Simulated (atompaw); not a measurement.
# Pseudopotential generation for americium (Am): PAW (atompaw), PBE, scalar-relativistic.

americium (Am), PAW, made with atompaw 4.2.0.5 (PBE, scalar-relativistic). Core [Xe] 4f14 5d10 5f7, reference 6s2 6p6 6d0 7s2 7p0. Waves: 6s (bound): rc 2.60 bohr; 7s (bound): rc 3.00 bohr; 6p (bound): rc 2.10 bohr; 7p (bound, empty): rc 3.00 bohr; 6d (bound, empty): rc 2.80 bohr; 6d channel at 1.15 Ry: rc 2.80 bohr; 6f channel at 0.45 Ry: rc 3.00 bohr; 6f channel at 1.65 Ry: rc 2.70 bohr. Local part: troulliermartins scheme with l = 4 at -0.5 Ry, radius 2.60 bohr. Core correction: smooth core density matched at 2.40 bohr. Augmentation charge: besselshape compensation charge, radius 2.65 bohr; PAW radius 3.00 bohr; waves and projectors: modrrkj vanderbiltortho.

All-electron outer shells of the reference configuration (PBE, scalar-relativistic, ld1.x):

| shell | level (eV) | outermost node (bohr) | outermost maximum (bohr) |
| --- | --- | --- | --- |
| 5d | -111.16 | 0.41 | 0.75 |
| 6s | -50.82 | 0.73 | 1.26 |
| 6p | -22.86 | 0.83 | 1.52 |
| 7s | -3.88 | 1.66 | 3.43 |
| 5f | -2.53 | 0.41 | 0.96 |
| 6d | -1.18 | 1.01 | 2.45 |
| 7p | -0.94 | 2.15 | 5.12 |

Results:

| Property | Result |
| --- | --- |
| Cutoffs needed | 15 Ry and 25 Ry (the cutoffs (Ry, on a coarse ladder) from which the occupation-weighted sum of valence levels, in a spherical-Bessel basis at the reference potential, stays within 10 and 1 mRy of its value at 400 Ry) |
| Ghost test | ghost state, extra bound levels that the all-electron valence spectrum of the same l lacks: f at -1.67 eV; a true bound ghost makes a file unfit for plane-wave use (spherical-Bessel basis up to 400 Ry, 20 bohr box) |
| Lowest eigenvalue of the overlap operator | 0.04 (d channel) |
| Overlap eigenvalues printed by atompaw (projector basis) | 0.00418, 0.741, 1.54, 1.82, 2.62, 37.6, 690, 5.73e+03 |
| Share of each valence orbital outside the PAW sphere | 6s 0 %, 7s 77 %, 6p 4 %, 7p 96 %, 6d 58 % |

Generation and tests took about 7.7 s on one core of a shared server CPU.
